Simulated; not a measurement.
Consider the formal exchange of groups at the Si–C bond: `CC(Cl)[SiH2]N` + `[NH2][GeH3]` → `N[SiH2][GeH2][NH2]` + `CCCl`.

Gas-phase electronic energies from the program, PBE0-D4/def2-TZVP geometries. CCSD(T)/CBS is the MP2 limit (def2-TZVPP, def2-QZVPP) plus CCSD(T) − MP2 in def2-TZVPP, frozen cores. Functionals use def2-TZVPP. B3LYP here is the variant with VWN-RPA as its local correlation; programs differ in this. For Ge outer-core shells are correlated without core-valence functions, which leaves a few kJ/mol of doubt a bond. Scalar relativity is left out up to krypton. Each species was taken in one conformer, which may not be the lowest.

| level | ΔE (kcal/mol) |
| --- | --- |
| B3LYP-D4 | -3.3 |
| ωB97X-V | -2.5 |
| r2SCAN | -3.7 |
| HF/def2-TZVPP | -2.6 |
| CCSD(T)/def2-TZVPP | -2.6 |
| HF/def2-QZVPP | -2.5 |
| HF/CBS(def2) | -2.4 |
| CCSD/CBS(def2) | -2.8 |

Task: What does CCSD(T)/CBS give? (Estimate.)

Result: Computed: -2.6 kcal/mol. The listed levels differ from it by -0.7, 0.1, -1.1, 0.0, 0.0, 0.1, 0.2, -0.2 kcal/mol.

Largest T1 diagnostic among the species: 0.011.

From PBE to PBE0 (25 % exact exchange), in def2-TZVPP and without D4, ΔE moves by +0.8 kcal/mol. The D4 term adds +1.3 kcal/mol with B3LYP and +0.7 kcal/mol with PBE0; it sums over pairs of atoms, weighted by their polarisabilities, and B3LYP, whose exchange is more repulsive, gets the larger term.

CCSD(T)/CBS has its own doubt, a few kJ/mol and more with outer-core shells, so smaller differences from it don't rank the levels.

Wall-clock times of runs on species here (7 to 13 atoms): PBE0-D4/def2-TZVPP single point (4 runs), 1.4 to 3.3 s each; wB97X-V/def2-TZVPP single point (4 runs), 4.2 to 8.5 s each; PBE0-D4/def2-TZVP relaxation (4 runs), 9 to 56 s each; CCSD(T)/def2-TZVPP single point (4 runs), 19 s to 3.6 min each. They ran on 2 to 4 threads of Arm Neoverse V1 or Arm Neoverse V2 (where recorded). Some hosts were shared, and the program was a development build.
